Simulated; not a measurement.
The numbers below are computed, except where a source is named.
Species: Mc. Configuration: [Rn] 5f14 6d10 7s1 7p4 (a chosen configuration; the ground configuration is not known).

Level of theory: Dirac Kohn-Sham, PBE, spin-unpolarised, spherical densities, finite nucleus; open shells fill j = l - 1/2 first; Fermi nuclear charge, rms radius 6.1 fm (estimated from 0.836 A^(1/3) + 0.57 fm) (a radial shooting solver on a logarithmic mesh with Libxc functionals).

Energy parts (eV):
| part | energy |
|---|---|
| total | -1387221.41 |
| kinetic | 2045152.60 |
| electron-nucleus | -3901213.72 |
| Hartree | 489058.80 |
| exchange-correlation | -20219.09 |

Orbitals (lengths in bohr, moments of r in powers of bohr; <r^-3> diverges for s and p1/2; r(max) is where P^2 peaks; r(90%) holds 90 % of the orbital's charge):
orbital  occ.  eigenvalue (eV)       <r^4>    r(max)  r(90%)  <r^-3>
1s1/2       2        -205893.8   5.250e-08  0.004892  0.0179       -
2s1/2       2        -42400.01   6.154e-06   0.03282  0.0620       -
2p1/2       2        -41457.90   3.120e-06   0.02088  0.0519       -
2p3/2       4        -28809.48  0.00001039   0.03349  0.0706   82240
3s1/2       2        -11436.33   0.0002238   0.09505   0.152       -
3p1/2       2        -10945.21   0.0001777   0.08598   0.144       -
3p3/2       4        -7872.777   0.0004215    0.1103   0.178   22660
3d3/2       4        -7074.830   0.0002518   0.08315   0.157    4114
3d5/2       6        -6568.991   0.0003113   0.08898   0.166    2668
4s1/2       2        -3314.690    0.004190    0.2108   0.314       -
4p1/2       2        -3067.144    0.003982    0.2047   0.310       -
4p3/2       4        -2184.022    0.008321    0.2489   0.372    6732
4d3/2       4        -1793.466    0.007795    0.2348   0.368    1202
4d5/2       6        -1655.306    0.009256    0.2459   0.384   749.4
4f5/2       6        -1143.889    0.007403    0.2002   0.365   205.7
4f7/2       8        -1102.882    0.008016    0.2049   0.372   185.2
5s1/2       2        -886.5296     0.05952    0.4187   0.605       -
5p1/2       2        -773.2422     0.06394    0.4210   0.617       -
5p3/2       4        -515.5861      0.1315    0.5030   0.739    1959
5d3/2       4        -349.1546      0.1694    0.5175   0.789   319.1
5d5/2       6        -313.4024      0.2024    0.5399   0.825   194.7
6s1/2       2        -175.1231      0.9653    0.8204    1.21       -
6p1/2       2        -132.4755       1.238    0.8554    1.29       -
5f5/2       6        -115.3471      0.3883    0.5727   0.972   41.13
5f7/2       8        -107.4112      0.4273    0.5846   0.995   36.40
6p3/2       4         -75.0310       2.989     1.044    1.61   409.2
6d3/2       4         -25.0588       8.318     1.216    2.08   46.09
6d5/2       6         -20.0910       11.22     1.287    2.24   26.34
7s1/2       1         -18.6250       33.81     1.812    2.96       -
7p1/2       2          -8.9397       79.36     2.074    3.67       -
7p3/2       2          -3.5099       371.2     2.846    5.40   30.70

The highest occupied level is 7p3/2 at -3.510 eV. The electron density at the nucleus is 4.61e+07 e/bohr^3. Summed over all electrons, <r^2> = 97.36 bohr^2, which gives a Langevin (diamagnetic) susceptibility term of -77.1 x 10^-6 cm^3/mol. The density falls to 0.001 e/bohr^3 at r = 4.92 bohr.

The run behind this took 0.31 s of wall time on one thread (processor not recorded).
